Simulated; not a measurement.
A set of 12 reactions (substitution), with CCSD(T)/CBS values in kJ/mol:

| reaction | ΔE |
| --- | --- |
| `C/C=C\OC` + `[AlH2][SH]` → `C/C=C\[S][AlH2]` + CH₃OH | -8.1 |
| `CCC(C)C(=O)OC` + `C=C(O)Cl` → `C=C(Cl)OCC` + `CCC(=O)OC` | 34.9 |
| `Cc1ccc(C(C)(C)C)cc1` + NH₃ → `Cc1ccc(N)cc1` + `CC(C)C` | 23.5 |
| `C/C=C\OC` + `C[N](C)[W]([OH])(=[S])=[S]` → `C[O][W](=[S])(=[S])[N](C)C` + `C=COC` | 40.4 |
| `OC(Cl)CF` + H–F → `OC(F)CF` + HCl | 0.3 |
| `CC(C)CO` + `[AsH3]` → `OC[AsH2]` + `CCC` | 15.9 |
| `CCCC(=O)N(C)C` + `C[SeH]` → `CC[Se]C` + `CC(=O)N(C)C` | -2.6 |
| `C#[C][Ge]([F])([F])[C]#C` + `OCS` → `C#CSCO` + `C#[C][GeH]([F])[F]` | 37.5 |
| `O[CH2][GaH][Br]` + `[NH2][GeH3]` → `OC[NH][GeH3]` + `[GaH2][Br]` | 25.1 |
| `CC([SiH3])S` + `N[SiH3]` → `CC(S)N[SiH3]` + SiH₄ | 48.5 |
| `CBC(N)=[Se]` + `O[Si](O)([SiH3])Br` → `CO[Si](O)([SiH3])Br` + `BC(N)=[Se]` | 93.0 |
| `C[O][Mo](=[S])(=[S])[Cl]` + `NBS` → `CNBS` + `[OH][Mo](=[S])(=[S])[Cl]` | -4.5 |

Gas-phase electronic energies from the program, PBE0-D4/def2-TZVP geometries. CCSD(T)/CBS adds triple-zeta CCSD(T) − MP2 to the extrapolated MP2 energy (def2 sets, frozen cores). This one scheme is used for every species. Double bonds are as drawn, so ΔE can hold a change between cis and trans. DFT in def2-TZVPP. def2 core potentials past Kr. For As, Br, Ga, Ge, Mo, Se, W outer-core shells are correlated without core-valence functions, which leaves a few kJ/mol of doubt a bond. Scalar relativity is left out up to krypton. One conformer a species, not always the lowest. Close contacts that the SMILES don't draw, and that count in the energies: Se···B 2.36 Å in `CBC(N)=[Se]`; Se···B 2.27 Å in `BC(N)=[Se]`.

Problem. Give the mean, mean absolute and largest difference (level minus CCSD(T)/CBS, kJ/mol) for: r2SCAN-D4, PBE0-D4, ωB97X-V, ωB97M-V, PBE, r2SCAN, PBE0, HF/def2-TZVPP, MP2/def2-TZVPP, SCS-MP2/def2-TZVPP, CCSD/def2-TZVPP, CCSD(T)/def2-TZVPP, HF/CBS(def2), MP2/CBS(def2). (An estimate is asked.)

Solution. Computed: 
```csv
level,mean,mean absolute,largest
r2SCAN-D4,-4.9,5.8,-18.5
PBE0-D4,-4.3,4.6,-16.7
ωB97X-V,-3.9,6.1,-13.2
ωB97M-V,-2.5,3.8,-10.3
PBE,-7.3,8.6,-33.3
r2SCAN,-5.4,6.3,-23.5
PBE0,-5.3,6.7,-28.7
HF/def2-TZVPP,-4.9,13.7,36.4
MP2/def2-TZVPP,0.7,3.2,8.7
SCS-MP2/def2-TZVPP,-1.2,2.8,-4.4
CCSD/def2-TZVPP,-0.7,4.4,11.6
CCSD(T)/def2-TZVPP,-0.7,3.0,-6.9
HF/CBS(def2),-5.0,13.7,36.2
MP2/CBS(def2),1.4,5.4,-12.5
```

The largest T1 diagnostic in the set is 0.024, for `[OH][Mo](=[S])(=[S])[Cl]` (customary mark 0.02).

CCSD(T)/CBS is a level of theory with its own doubt, and the functionals carry their triple-zeta basis error, so these figures describe this set and don't rank the functionals.

Wall-clock times of runs on species here (2 to 27 atoms): PBE0-D4/def2-TZVPP single point (47 runs), 0.15 to 11 s each on 2 to 4 threads, plus one NVIDIA H100 GPU for 9 of the runs; B97M-V/def2-TZVPP single point (41 runs), 0.45 to 16 s each on 2 to 4 threads, plus one NVIDIA H100 GPU for 7 of the runs; PBE0-D4/def2-TZVP relaxation (47 runs), 0.65 to 98 s each on 2 to 4 threads, plus one NVIDIA H100 GPU for 10 of the runs; PBE0-D4/def2-TZVP vibrational analysis (36 runs), 1.2 s to 5.4 min each on 2 to 4 threads, plus one NVIDIA H100 GPU for 3 of the runs. They ran on various AMD EPYC, Arm Neoverse and Intel Xeon processors (where recorded). Some hosts and some GPUs were shared, and the program was a development build.
